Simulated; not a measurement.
The numbers below are computed, except where a source is named.
Cf-, 99 electrons, occupied as [Rn] 5f11 7s2.

Code: a radial shooting solver on a logarithmic mesh with Libxc functionals. Model: scalar-relativistic Kohn-Sham, PBE, spin-polarised, spherical densities, finite nucleus; open shells are filled with parallel spins first (spin-orbit coupling, left out, can overturn this in heavy ions); Fermi nuclear charge, rms radius 5.84 fm (estimated from 0.836 A^(1/3) + 0.57 fm); hard spherical wall at 10 bohr.

Energy parts (eV):
total: -895607.30
kinetic: 1082580.83
electron-nucleus: -2295162.64
Hartree: 331403.89
exchange-correlation: -14429.37

Orbitals (lengths in bohr, moments of r in powers of bohr; r(max) is where P^2 peaks; r(90%) holds 90 % of the orbital's charge):
[
 {"orbital": "1s up", "occ.": "1", "eigenvalue (eV)": "-135476.6", "<r^2>": "0.0002180", "r(90%)": "0.0231", "r(max)": "0.007212", "<r>": "0.01240"},
 {"orbital": "1s down", "occ.": "1", "eigenvalue (eV)": "-135476.6", "<r^2>": "0.0002180", "r(90%)": "0.0231", "r(max)": "0.007212", "<r>": "0.01240"},
 {"orbital": "2s up", "occ.": "1", "eigenvalue (eV)": "-25957.83", "<r^2>": "0.003227", "r(90%)": "0.0815", "r(max)": "0.04370", "<r>": "0.05199"},
 {"orbital": "2s down", "occ.": "1", "eigenvalue (eV)": "-25957.82", "<r^2>": "0.003227", "r(90%)": "0.0815", "r(max)": "0.04370", "<r>": "0.05199"},
 {"orbital": "2p up", "occ.": "3", "eigenvalue (eV)": "-21058.13", "<r^2>": "0.002991", "r(90%)": "0.0809", "r(max)": "0.03806", "<r>": "0.04935"},
 {"orbital": "2p down", "occ.": "3", "eigenvalue (eV)": "-21058.11", "<r^2>": "0.002991", "r(90%)": "0.0809", "r(max)": "0.03806", "<r>": "0.04935"},
 {"orbital": "3s up", "occ.": "1", "eigenvalue (eV)": "-6677.372", "<r^2>": "0.02069", "r(90%)": "0.198", "r(max)": "0.1242", "<r>": "0.1343"},
 {"orbital": "3s down", "occ.": "1", "eigenvalue (eV)": "-6676.990", "<r^2>": "0.02069", "r(90%)": "0.198", "r(max)": "0.1242", "<r>": "0.1343"},
 {"orbital": "3p up", "occ.": "3", "eigenvalue (eV)": "-5336.750", "<r^2>": "0.02278", "r(90%)": "0.210", "r(max)": "0.1286", "<r>": "0.1400"},
 {"orbital": "3p down", "occ.": "3", "eigenvalue (eV)": "-5336.345", "<r^2>": "0.02278", "r(90%)": "0.210", "r(max)": "0.1286", "<r>": "0.1400"},
 {"orbital": "3d up", "occ.": "5", "eigenvalue (eV)": "-4282.748", "<r^2>": "0.01908", "r(90%)": "0.198", "r(max)": "0.1055", "<r>": "0.1278"},
 {"orbital": "3d down", "occ.": "5", "eigenvalue (eV)": "-4282.429", "<r^2>": "0.01908", "r(90%)": "0.198", "r(max)": "0.1055", "<r>": "0.1278"},
 {"orbital": "4s up", "occ.": "1", "eigenvalue (eV)": "-1754.683", "<r^2>": "0.09418", "r(90%)": "0.413", "r(max)": "0.2757", "<r>": "0.2889"},
 {"orbital": "4s down", "occ.": "1", "eigenvalue (eV)": "-1754.440", "<r^2>": "0.09419", "r(90%)": "0.413", "r(max)": "0.2757", "<r>": "0.2890"},
 {"orbital": "4p up", "occ.": "3", "eigenvalue (eV)": "-1317.753", "<r^2>": "0.1119", "r(90%)": "0.453", "r(max)": "0.2978", "<r>": "0.3140"},
 {"orbital": "4p down", "occ.": "3", "eigenvalue (eV)": "-1317.553", "<r^2>": "0.1119", "r(90%)": "0.453", "r(max)": "0.2978", "<r>": "0.3140"},
 {"orbital": "4d up", "occ.": "5", "eigenvalue (eV)": "-916.4599", "<r^2>": "0.1211", "r(90%)": "0.479", "r(max)": "0.3003", "<r>": "0.3247"},
 {"orbital": "4d down", "occ.": "5", "eigenvalue (eV)": "-916.2367", "<r^2>": "0.1211", "r(90%)": "0.479", "r(max)": "0.3003", "<r>": "0.3247"},
 {"orbital": "4f up", "occ.": "7", "eigenvalue (eV)": "-505.5231", "<r^2>": "0.1159", "r(90%)": "0.485", "r(max)": "0.2577", "<r>": "0.3156"},
 {"orbital": "4f down", "occ.": "7", "eigenvalue (eV)": "-505.1609", "<r^2>": "0.1158", "r(90%)": "0.485", "r(max)": "0.2577", "<r>": "0.3156"},
 {"orbital": "5s up", "occ.": "1", "eigenvalue (eV)": "-392.0521", "<r^2>": "0.3888", "r(90%)": "0.831", "r(max)": "0.5638", "<r>": "0.5898"},
 {"orbital": "5s down", "occ.": "1", "eigenvalue (eV)": "-390.8897", "<r^2>": "0.3880", "r(90%)": "0.830", "r(max)": "0.5634", "<r>": "0.5892"},
 {"orbital": "5p up", "occ.": "3", "eigenvalue (eV)": "-253.1611", "<r^2>": "0.5002", "r(90%)": "0.948", "r(max)": "0.6299", "<r>": "0.6676"},
 {"orbital": "5p down", "occ.": "3", "eigenvalue (eV)": "-251.6625", "<r^2>": "0.4990", "r(90%)": "0.947", "r(max)": "0.6293", "<r>": "0.6668"},
 {"orbital": "5d up", "occ.": "5", "eigenvalue (eV)": "-117.6043", "<r^2>": "0.6809", "r(90%)": "1.12", "r(max)": "0.7043", "<r>": "0.7743"},
 {"orbital": "5d down", "occ.": "5", "eigenvalue (eV)": "-115.8356", "<r^2>": "0.6796", "r(90%)": "1.12", "r(max)": "0.7033", "<r>": "0.7734"},
 {"orbital": "5f up", "occ.": "7", "eigenvalue (eV)": "4.2197", "<r^2>": "2.276", "r(90%)": "2.13", "r(max)": "0.8747", "<r>": "1.284"},
 {"orbital": "5f down", "occ.": "4", "eigenvalue (eV)": "5.8228", "<r^2>": "3.596", "r(90%)": "2.60", "r(max)": "0.8748", "<r>": "1.483"},
 {"orbital": "6s up", "occ.": "1", "eigenvalue (eV)": "-47.8403", "<r^2>": "1.916", "r(90%)": "1.87", "r(max)": "1.189", "<r>": "1.308"},
 {"orbital": "6s down", "occ.": "1", "eigenvalue (eV)": "-46.2298", "<r^2>": "1.936", "r(90%)": "1.88", "r(max)": "1.191", "<r>": "1.315"},
 {"orbital": "6p up", "occ.": "3", "eigenvalue (eV)": "-16.2910", "<r^2>": "3.212", "r(90%)": "2.46", "r(max)": "1.452", "<r>": "1.682"},
 {"orbital": "6p down", "occ.": "3", "eigenvalue (eV)": "-15.1681", "<r^2>": "3.293", "r(90%)": "2.50", "r(max)": "1.460", "<r>": "1.702"},
 {"orbital": "6d up", "occ.": "0", "eigenvalue (eV)": "4.7757", "<r^2>": "27.77", "r(90%)": "7.47", "r(max)": "5.216", "<r>": "4.917"},
 {"orbital": "6d down", "occ.": "0", "eigenvalue (eV)": "4.8200", "<r^2>": "29.57", "r(90%)": "7.58", "r(max)": "5.479", "<r>": "5.108"},
 {"orbital": "6f up", "occ.": "0", "eigenvalue (eV)": "7.9818", "<r^2>": "45.93", "r(90%)": "8.37", "r(max)": "6.925", "<r>": "6.614"},
 {"orbital": "6f down", "occ.": "0", "eigenvalue (eV)": "7.9626", "<r^2>": "44.87", "r(90%)": "8.36", "r(max)": "6.934", "<r>": "6.463"},
 {"orbital": "7s up", "occ.": "1", "eigenvalue (eV)": "1.4746", "<r^2>": "22.48", "r(90%)": "6.66", "r(max)": "3.729", "<r>": "4.469"},
 {"orbital": "7s down", "occ.": "1", "eigenvalue (eV)": "1.5275", "<r^2>": "23.31", "r(90%)": "6.75", "r(max)": "3.863", "<r>": "4.558"},
 {"orbital": "7p up", "occ.": "0", "eigenvalue (eV)": "3.8521", "<r^2>": "35.26", "r(90%)": "7.77", "r(max)": "5.674", "<r>": "5.727"},
 {"orbital": "7p down", "occ.": "0", "eigenvalue (eV)": "3.8142", "<r^2>": "35.61", "r(90%)": "7.78", "r(max)": "5.716", "<r>": "5.759"}
]

The highest occupied level is 5f down at 5.823 eV. The configuration is held as typed, so some empty levels lie below it. The pressure on the wall is 0.258 GPa. Summed over all electrons, <r^2> = 114.1 bohr^2, which gives a Langevin (diamagnetic) susceptibility term of -90.4 x 10^-6 cm^3/mol. The spin density at the nucleus is 1.76 e/bohr^3 (1s 0.03, 2s -1.65, 3s -12.49, 4s 11.91, 5s -43.35, 6s 36.57, 7s 10.74). Spin moment in Bohr magnetons: 3. The density falls to 0.001 e/bohr^3 at r = 5.63 bohr.

Run time: the calculation behind this took 0.5 s on one thread (processor not recorded).
